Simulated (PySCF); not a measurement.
# Structure from 2D NMR

Compound of formula C₈H₄F₂O₂. Correlations simulated from computed shifts and the bond graph:

HSQC (one-bond C–H):
```
  δH     δC
8.34  139.2
8.06  139.4
```

COSY cross peaks (H two or three bonds apart, from the bond graph; peaks can be absent where the dihedral angle is near 90°):
```
  δH    δH
8.34  8.06
```

HMBC (two and three bonds, from the bond graph):
```
  δH                   δC
8.34  166.9, 139.4, 134.8
8.06  139.4, 139.2, 134.8
```

Carbons without hydrogens: δ 166.9, 134.8.

Computed data (PySCF): coordinates at the GFN2-xTB level, shieldings: GIAO PBE0/pcSseg-1. Averaged over atoms made equivalent by symmetry, fast rotation or ring inversion, non-relativistic Hamiltonian, no solvent model, single conformer.

Shifts are taken against calculated references (same method and geometry level): ¹H and ¹³C against TMS.

Exchangeable hydrogens are left out of these lists.

Which molecule is this?

## Answers

1,2-benzenedicarbonyl difluoride (O=C(F)c1ccccc1C(=O)F).

Numbering as in the mapped SMILES `[O:1]=[C:2]([F:3])[c:4]1[cH:5][cH:6][cH:7][cH:8][c:9]1[C:10](=[O:11])[F:12]`. Hydrogens are named by the atom that carries them.

δC 166.9 is C2/C10, a carbonyl carbon. δC 139.4 is C6/C7, an aromatic CH (δH 8.06). δC 139.2 is C5/C8, an aromatic CH (δH 8.34). δC 134.8 is C4/C9, a substituted aromatic carbon. HMBC from δH 8.34 reaches the proton-free carbons C2/C10, C4/C9. HMBC from δH 8.06 reaches the proton-free carbon C4/C9. COSY links 8.34–8.06.

The data come from this structure; uniqueness wasn't tested.

Shifts are as computed. Against solution values, carbons near 30 ppm lie about +3 ppm off and those near 130 ppm about +5 ppm. Of 1211 compounds with measured shifts, 218 miss one by over three times the rms of a fit or turn the order of signals round; such compounds aren't used in these exercises.

Cost: the PBE0/pcSseg-1 NMR shielding run behind this (16 atoms in its input) needed 39 s of wall time on one thread of Arm Neoverse V2, with a peak memory of 1.1 GiB. The host was shared with other jobs, which can slow a run.
